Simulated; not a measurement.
Pr XLIII, configuration [He] 2s2 2p5 3s2 3p5 4p1 (not the ground configuration). Calculated with a radial shooting solver on a logarithmic mesh with Libxc functionals: scalar-relativistic Kohn-Sham, SCAN, spin-polarised, spherical densities, finite nucleus; open shells are filled with parallel spins first (spin-orbit coupling, left out, can overturn this in heavy ions); meta-GGA in the generalised Kohn-Sham scheme; Fermi nuclear charge, rms radius 4.8919 fm.

Local quantities along the radius. ELF = 1/(1 + alpha^2) is the electron localisation function; alpha = (tau - tau_W)/tau_unif compares the Pauli kinetic energy density with that of the uniform gas (summed over spins). tau is taken from the large components.

```
   r/bohr * ELF (the largest magnitude, 1, reaches the edge; | marks zero)
 0.001208 |                                                      *
 0.001535 |                                                      *
 0.001952 |                                                      *
 0.002461 |                                                      *
 0.003129 |                                                      *
 0.003946 |                                                      *
 0.005016 |                                                      *
 0.006326 |                                                      *
 0.008042 |                                                      *
  0.01022 |                                                      *
  0.01289 |                                                     *
  0.01639 |                                                  *
  0.02067 |                                           *
  0.02628 |                            *
   0.0334 |                 *
  0.04212 |                  *
  0.05355 |                               *
  0.06753 |                                         *
  0.08585 |                                           *
   0.1091 |                           *
   0.1376 |       *
    0.175 |                *
   0.2207 |                                          *
   0.2805 |                                          *
   0.3538 |                *
   0.4497 |        *
   0.5717 |                 *
    0.721 |         *
   0.9166 |*
    1.156 *
```

On this mesh the ELF has minima near r = 0.037, 0.14, 0.45 bohr, which separate the shells, and maxima near 0.076 (0.80), 0.25 (0.83), 0.57 (0.32).

Run time: the run behind this took 0.2 s (wall time) on one thread (processor not recorded).
